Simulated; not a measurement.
Reaction (hydrogenolysis of a B–C bond): `C#CB(C)F` + H₂ → `C#CBF` + CH₄

Computed with an electronic-structure code on PBE0-D4/def2-TZVP structures; ΔE is electronic, products minus reactants. CCSD(T)/CBS is the MP2 limit (def2-TZVPP, def2-QZVPP) plus CCSD(T) − MP2 in def2-TZVPP, frozen cores. This one scheme is used for every species. DFT in def2-TZVPP.

`C#CB(C)F`:

Cartesian coordinates in Å:
```
C -1.905 -1.459 0.112
C -0.798 -0.983 0.165
B 0.584 -0.327 0.208
C 0.827 1.147 -0.226
F 1.594 -1.069 0.651
H -2.879 -1.889 0.070
H 1.884 1.417 -0.242
H 0.308 1.819 0.469
H 0.386 1.344 -1.207
```

H₂:

Cartesian coordinates in Å:
```
H -0.220 0.299 -0.038
H 0.220 -0.299 0.038
```

`C#CBF`:

```xyz
6

C    -1.365   -0.409    0.731
C    -0.334   -0.089    0.193
B     0.952    0.263   -0.537
F     1.733    1.214   -0.060
H    -2.275   -0.685    1.213
H     1.288   -0.294   -1.539
```

CH₄:

Z-matrix (Å, degrees):
```
C
H 1 1.090
H 1 1.090 2 109.5
H 1 1.090 2 109.5 3 -120.0
H 1 1.090 2 109.5 3 120.0
```

**Question.** Is it downhill or uphill in electronic energy at CCSD(T)/CBS, and by how much? (An estimate is asked.)

**Answer.** The calculation gave: Downhill: ΔE = -11.9 kJ/mol.

**Question.** What do these levels give: B97M-V, r2SCAN0-D4, PBE-QIDH, PBE, r2SCANh, BHLYP, CAM-B3LYP, LC-ωPBE, CCSD(T)/def2-TZVPP, MP2/def2-QZVPP, SCS-MP2/def2-QZVPP, CCSD/CBS(def2)? (Estimate.)

**Answer.** The program gave: B97M-V -11.4, r2SCAN0-D4 -10.0, PBE-QIDH -12.3, PBE -12.0, r2SCANh -10.0, BHLYP -22.6, CAM-B3LYP -18.4, LC-ωPBE -12.9, CCSD(T)/def2-TZVPP -13.5, MP2/def2-QZVPP -9.3, SCS-MP2/def2-QZVPP -15.1, CCSD/CBS(def2) -15.1 kJ/mol.

Largest T1 diagnostic among the species: 0.015.

The D4 term adds +6.4 kJ/mol with B3LYP and +3.6 kJ/mol with PBE0; it sums over pairs of atoms, weighted by their polarisabilities, and B3LYP, whose exchange is more repulsive, gets the larger term. In def2-TZVPP, CCSD(T) changes the Hartree–Fock value by +18.5 kJ/mol (the triples alone add +3.2 kJ/mol) and MP2 changes it by +21.8 kJ/mol.

B3LYP here is the variant with VWN-RPA as its local correlation; programs differ in this.

Wall-clock times of runs on species here (2 to 9 atoms): PBE0-D4/def2-TZVPP single point (4 runs), 0.05 to 2.1 s each; r2SCAN0-D4/def2-TZVPP single point (4 runs), 0.15 to 2.6 s each; CCSD(T)/def2-QZVPP single point (2 runs), 0.15 to 4.8 s each; PBE0-D4/def2-TZVP relaxation (4 runs), 0.15 to 76 s each; MP2/def2-QZVPP single point (2 runs), 6.5 to 16 s each; PBE0-D4/def2-TZVP vibrational analysis (4 runs), 0.15 to 77 s each. They ran on 2 threads (processor not recorded). The program was a development build.
